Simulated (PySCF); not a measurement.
scandium atom (Sc), doublet.

Input for PySCF:
```python
from pyscf import gto, scf, dft

mol = gto.M(
    atom='''
Sc    0.00000000    0.00000000    0.00000000
''',
    basis='cc-pvtz',
    spin=1,
    verbose=4,
)

mf = dft.UKS(mol)
mf.xc = 'tpss'
mf.kernel()
```

**Question.** What total energy does TPSS/cc-pVTZ (PySCF) give?

**Answer.** -20698.0554 eV

**Question.** What <S^2> does TPSS/cc-pVTZ give?

**Answer.** 0.752

**Question.** Give the number of basis functions at the level TPSS/cc-pVTZ.

**Answer.** 68

These values belong to the state on which the SCF converged, which isn't shown to be the lowest.
